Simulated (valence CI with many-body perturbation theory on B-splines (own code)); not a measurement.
## Ts⁶⁸⁺: E2, M1 decay

Calculated by valence CI with perturbative core correlation (CI+MBPT): three valence electrons over a frozen Dirac-Fock core [Kr] 4d10, a basis of 7 s, 7 p, 7 d, 7 f, 4 g, 2 h functions for each j, with the one-electron correlation potential Σ1 (screened to all orders), the two-electron term Σ2, the three-electron term Σ3, Breit, model QED; selected single and double excitations, second order for the rest, scaled by the run's own slope (own B-spline code, finite nucleus).

The last digits are not significant, and no measured levels were compared; by estimate large intervals hold to a few tenths of a per cent, small ones and those within an open d or f shell to about a per cent. The list stops below the first excitations out of the core. Only levels of the ground parity were solved; by the run's estimate the other parity begins above the list, which can be wrong where configurations are misplaced. The start configuration was taken from a lighter ion of the sequence.

Lines 1 to 50 of 120 in falling wavelength, among levels below 354.03 eV, chosen from the decays that carry over 1 % of a level's rate. Wavelengths and rates use the calculated energies. Electric multipoles are in the length gauge, E1 and E2 with the static RPA response of the core. S is in atomic units (e²a₀⁴ for E2 and M2, e²a₀⁶ for E3), for M1 in squared Bohr magnetons. Weak lines are less certain than strong ones. Lines between different terms over intervals too small for the method are left out, as are lines whose strength nearly cancels. The highest levels of a list are the least certain.

Levels are named by their leading jj configuration (3d3/2^4 stands for four electrons in 3d with j = 3/2), which in mixed levels can hold well under half, so a name can repeat and another be missing. Letters in brackets count levels of one name in rising energy.

```
λ vac (nm)                       Upper                       Lower  Type   A (s⁻¹)  S (a.u.)
     261.1      (4f5/2^2 4f7/2) J=15/2      (4f5/2^2 4f7/2) J=13/2    M1  3.32e+02  3.51e+00
     248.9   (4f5/2^2 4f7/2) J=9/2 [b]  (4f5/2^2 4f7/2) J=11/2 [b]    M1  3.73e+02  2.13e+00
     169.2             (4f5/2^3) J=5/2             (4f5/2^3) J=3/2    M1  3.15e+01  3.39e-02
     156.5   (4f5/2^2 4f7/2) J=9/2 [b]   (4f5/2^2 4f7/2) J=7/2 [b]    M1  2.11e+03  2.99e+00
     135.6  (4f5/2^2 4f7/2) J=11/2 [b]      (4f5/2^2 4f7/2) J=13/2    M1  6.31e+02  7.00e-01
     128.8      (4f5/2^2 4f7/2) J=13/2  (4f5/2^2 4f7/2) J=11/2 [a]    M1  4.59e+03  5.09e+00
     92.33  (4f5/2^2 4f7/2) J=11/2 [b]   (4f5/2^2 4f7/2) J=9/2 [a]    M1  1.33e+03  4.65e-01
     70.51   (4f5/2^2 4f7/2) J=7/2 [c]   (4f5/2^2 4f7/2) J=9/2 [b]    M1  4.67e+03  4.86e-01
     67.43             (4f5/2^3) J=5/2             (4f5/2^3) J=9/2    E2  4.62e+00  3.45e-03
     67.34   (4f5/2^2 4f7/2) J=9/2 [b]   (4f5/2^2 4f7/2) J=9/2 [a]    M1  2.49e+03  2.82e-01
     66.05  (4f5/2^2 4f7/2) J=11/2 [b]  (4f5/2^2 4f7/2) J=11/2 [a]    M1  1.63e+03  2.09e-01
     54.10   (4f5/2^2 4f7/2) J=7/2 [c]   (4f5/2^2 4f7/2) J=5/2 [b]    M1  2.12e+04  9.97e-01
     52.20   (4f5/2^2 4f7/2) J=9/2 [b]  (4f5/2^2 4f7/2) J=11/2 [a]    M1  6.79e+02  3.58e-02
     48.61   (4f5/2^2 4f7/2) J=7/2 [c]   (4f5/2^2 4f7/2) J=7/2 [b]    M1  3.64e+03  1.24e-01
     47.40   (4f5/2 4f7/2^2) J=5/2 [c]   (4f5/2 4f7/2^2) J=3/2 [b]    M1  3.18e+04  7.54e-01
     39.48   (4f5/2^2 4f7/2) J=7/2 [c]   (4f5/2^2 4f7/2) J=5/2 [a]    M1  9.47e+03  1.73e-01
     33.02   (4f5/2 4f7/2^2) J=5/2 [b]   (4f5/2^2 4f7/2) J=7/2 [c]    M1  4.25e+04  3.40e-01
     31.58   (4f5/2 4f7/2^2) J=7/2 [b]   (4f5/2^2 4f7/2) J=7/2 [c]    M1  2.85e+05  2.66e+00
     28.48            (4f7/2^3) J=15/2      (4f5/2 4f7/2^2) J=17/2    M1  4.78e+04  6.55e-01
     28.26   (4f5/2 4f7/2^2) J=9/2 [c]   (4f5/2^2 4f7/2) J=7/2 [c]    M1  7.44e+04  6.22e-01
     27.12   (4f5/2^2 4f7/2) J=5/2 [a]             (4f5/2^3) J=5/2    M1  1.32e+05  5.84e-01
     26.89   (4f5/2^2 4f7/2) J=7/2 [a]             (4f5/2^3) J=5/2    M1  5.15e+04  2.97e-01
     26.85   (4f5/2^2 4f7/2) J=3/2 [a]             (4f5/2^3) J=5/2    M1  8.66e+04  2.48e-01
     26.45  (4f5/2 4f7/2^2) J=11/2 [a]  (4f5/2^2 4f7/2) J=11/2 [b]    M1  1.03e+05  8.51e-01
     26.21   (4f5/2 4f7/2^2) J=9/2 [b]   (4f5/2^2 4f7/2) J=9/2 [b]    M1  4.21e+05  2.81e+00
     25.66   (4f5/2 4f7/2^2) J=7/2 [c]   (4f5/2^2 4f7/2) J=7/2 [c]    M1  3.50e+05  1.75e+00
     25.60  (4f5/2 4f7/2^2) J=13/2 [a]      (4f5/2^2 4f7/2) J=13/2    M1  3.24e+05  2.82e+00
     25.19   (4f5/2 4f7/2^2) J=3/2 [a]   (4f5/2^2 4f7/2) J=3/2 [b]    M1  5.80e+04  1.38e-01
     25.10   (4f5/2 4f7/2^2) J=3/2 [a]   (4f5/2^2 4f7/2) J=5/2 [b]    M1  1.59e+05  3.73e-01
     24.65  (4f5/2 4f7/2^2) J=11/2 [b]   (4f5/2^2 4f7/2) J=9/2 [b]    M1  3.22e+05  2.15e+00
     24.62   (4f5/2 4f7/2^2) J=7/2 [a]   (4f5/2^2 4f7/2) J=7/2 [b]    M1  2.13e+05  9.44e-01
     24.25      (4f5/2 4f7/2^2) J=15/2      (4f5/2^2 4f7/2) J=15/2    M1  7.77e+05  6.57e+00
     24.02   (4f5/2^2 4f7/2) J=7/2 [b]             (4f5/2^3) J=5/2    M1  1.58e+06  6.49e+00
     23.59   (4f5/2 4f7/2^2) J=5/2 [a]   (4f5/2^2 4f7/2) J=3/2 [b]    M1  1.65e+05  4.82e-01
     23.37   (4f5/2^2 4f7/2) J=5/2 [a]             (4f5/2^3) J=3/2    M1  1.17e+06  3.32e+00
     23.20             (4f7/2^3) J=9/2   (4f5/2 4f7/2^2) J=9/2 [b]    M1  1.66e+05  7.70e-01
     23.18            (4f7/2^3) J=15/2      (4f5/2 4f7/2^2) J=15/2    M1  9.37e+05  6.92e+00
     23.17   (4f5/2^2 4f7/2) J=3/2 [a]             (4f5/2^3) J=3/2    M1  1.14e+06  2.11e+00
     23.05   (4f5/2 4f7/2^2) J=9/2 [a]   (4f5/2^2 4f7/2) J=7/2 [a]    M1  6.41e+05  2.91e+00
     23.04            (4f7/2^3) J=11/2  (4f5/2 4f7/2^2) J=13/2 [b]    M1  1.26e+05  6.86e-01
     22.92            (4f7/2^3) J=11/2  (4f5/2 4f7/2^2) J=11/2 [b]    M1  7.12e+05  3.81e+00
     22.88  (4f5/2^2 4f7/2) J=11/2 [a]             (4f5/2^3) J=9/2    M1  2.28e+06  1.21e+01
     22.87   (4f5/2^2 4f7/2) J=5/2 [b]             (4f5/2^3) J=5/2    M1  9.14e+05  2.43e+00
     22.80   (4f5/2^2 4f7/2) J=3/2 [b]             (4f5/2^3) J=5/2    M1  5.15e+05  9.04e-01
     22.45   (4f5/2 4f7/2^2) J=9/2 [b]   (4f5/2^2 4f7/2) J=7/2 [b]    M1  1.83e+06  7.69e+00
     22.43  (4f5/2 4f7/2^2) J=11/2 [b]  (4f5/2^2 4f7/2) J=11/2 [b]    M1  9.11e+05  4.57e+00
     22.41       (4f5/2 4f7/2^2) J=1/2   (4f5/2^2 4f7/2) J=3/2 [b]    M1  1.40e+06  1.17e+00
     22.41   (4f5/2 4f7/2^2) J=5/2 [a]   (4f5/2^2 4f7/2) J=7/2 [b]    M1  2.60e+05  6.51e-01
     22.38       (4f5/2 4f7/2^2) J=1/2       (4f5/2^2 4f7/2) J=1/2    M1  1.75e+05  1.45e-01
     22.31  (4f5/2 4f7/2^2) J=13/2 [b]  (4f5/2^2 4f7/2) J=11/2 [b]    M1  4.05e+05  2.34e+00
```

Timing: the run behind this took 36 s of wall time on one thread of Intel Xeon at 2.3 GHz. The host was shared, so the time is rough.
